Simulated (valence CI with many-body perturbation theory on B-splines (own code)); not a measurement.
**Ladder of approximations for Es⁹³⁺**

Calculated by configuration interaction combined with many-body perturbation theory (CI+MBPT): four valence electrons over a frozen Dirac-Fock core [He], radial functions for each j: 11 s, 11 p, 9 d, 7 f, 5 g, 2 h, 1 i, with the one-electron correlation potential Σ1 (screened to all orders), the two-electron term Σ2, the three-electron term Σ3, Breit, model QED; selected single and double excitations, second order for the rest (own B-spline code, finite nucleus).

The last digits are not significant, and no measured levels were compared; by estimate large intervals hold to a few tenths of a per cent, small ones and those within an open d or f shell to about a per cent. Among the levels kept, up to 390 cm⁻¹ of a level comes from second order outside the variational space, and about a tenth of that is noise between levels of different J, which matters for small intervals.

Each rung adds one term. CI alone is the Dirac-Coulomb CI over the frozen core; QED comes last and gives the full result, which names the levels. Energies are above (2s^2 2p1/2^2) J=0 on the same rung, in × 10³ cm⁻¹.

Levels are named by their leading jj configuration (3d3/2^4 stands for four electrons in 3d with j = 3/2), which in mixed levels can hold well under half, so a name can repeat and another be missing. Letters in brackets count levels of one name in rising energy.

```
                     Level  CI alone    + Σ1    + Σ2    + Σ3  + Breit    Full
    (2s^2 2p1/2 2p3/2) J=1     47168   47173   47173   47172    46543   46555
    (2s^2 2p1/2 2p3/2) J=2     47450   47455   47455   47454    46660   46672
    (2s 2p1/2^2 2p3/2) J=2     51295   51294   51291   51289    51002   50593
    (2s 2p1/2^2 2p3/2) J=1     52300   52299   52294   52291    52087   51677
        (2s^2 2p3/2^2) J=2     95013   95023   95023   95021    93756   93775
        (2s^2 2p3/2^2) J=0     95622   95631   95632   95629    94550   94568
(2s 2p1/2 2p3/2^2) J=2 [a]     98138   98142   98140   98138    97291   96893
    (2s 2p1/2 2p3/2^2) J=3     98773   98778   98775   98773    97649   97251
    (2s 2p1/2 2p3/2^2) J=0     99277   99281   99280   99277    98590   98190
(2s 2p1/2 2p3/2^2) J=1 [a]     99674   99679   99674   99671    98854   98455
(2s 2p1/2 2p3/2^2) J=2 [b]     99840   99844   99840   99837    98871   98472
(2s 2p1/2 2p3/2^2) J=1 [b]     99750   99754   99751   99748    98933   98534
     (2p1/2^2 2p3/2^2) J=2    104013  104012  104004  104000   103557  102742
     (2p1/2^2 2p3/2^2) J=0    104632  104632  104624  104620   104363  103548
          (2s 2p3/2^3) J=2    146674  146683  146681  146678   145262  144874
          (2s 2p3/2^3) J=1    147676  147685  147682  147678   146342  145953
       (2p1/2 2p3/2^3) J=1    151420  151424  151418  151414   150470  149658
       (2p1/2 2p3/2^3) J=2    151700  151704  151699  151695   150587  149775
       (2s^2 2p1/2 3s) J=0    173963  173969  173971  173968   173142  173210
       (2s^2 2p1/2 3s) J=1    174024  174031  174032  174029   173166  173235
    (2s^2 2p1/2 3p1/2) J=1    175137  175142  175143  175140   174389  174333
    (2s^2 2p1/2 3p1/2) J=0    175766  175772  175772  175769   175096  175038
       (2s 2p1/2^2 3s) J=1    177742  177744  177741  177738   177365  177011
       (2s 2p1/2^2 3s) J=0    178230  178231  178229  178227   177891  177538
    (2s 2p1/2^2 3p1/2) J=1    179003  179003  179000  178997   178737  178258
    (2s 2p1/2^2 3p1/2) J=0    178970  178970  178968  178965   178770  178292
    (2s^2 2p1/2 3p3/2) J=2    189350  189357  189357  189355   188438  188390
    (2s^2 2p1/2 3p3/2) J=1    189319  189326  189326  189324   188455  188406
    (2s^2 2p1/2 3d3/2) J=2    190115  190122  190122  190119   189210  189139
    (2s^2 2p1/2 3d3/2) J=1    190375  190382  190382  190380   189443  189371
    (2s 2p1/2^2 3p3/2) J=2    193060  193062  193059  193056   192432  192153
```

(1) How does the ionisation energy move along the ladder, and which term matters most?

Results:

(1) CI alone 37570, + Σ1 37571, + Σ2 37571, + Σ3 37571, + Breit 37450, + QED 37441 eV. The largest step is Breit, -121 eV. NIST lists 37400 ± 400 eV (theoretical).

Cost: the calculation behind this took 3.3 min of wall time on one thread of Arm Neoverse V2. The host was shared, so the time is rough.
